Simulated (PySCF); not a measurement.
Al2(mu-Br)2(H)4 (Al₂Br₂H₄), SMILES [Br][AlH2].[Br][AlH2] (of the two monomers; the molecule is their bridged dimer), neutral, multiplicity 1.

Geometry optimised at B3LYP-D3(BJ)/def2-SVP. The isomer is the one that the SMILES or the coordinates give; other isomers of the formula were not compared.

These are PBE/def2-TZVP (PySCF) values and carry that method's errors.

Symmetry labels are those of the subgroup C2v that the program uses (full group C2v).

Problem. List the valence orbital energies around the gap with their symmetry. (An estimate is asked for; the answer gives what the named calculation found.)

Solution. 
| orbital | symmetry | energy (eV) |
|---|---|---|
| HOMO−7 | A2 | -9.39 |
| HOMO−6 | A1 | -8.83 |
| HOMO−5 | A1 | -8.80 |
| HOMO−4 | B2 | -8.43 |
| HOMO−3 | B2 | -7.99 |
| HOMO−2 | B1 | -7.97 |
| HOMO−1 | B1 | -7.59 |
| HOMO | A1 | -7.01 |
| LUMO | B2 | -1.82 |
| LUMO+1 | B1 | -1.31 |
| LUMO+2 | A1 | -0.79 |
| LUMO+3 | A2 | -0.35 |
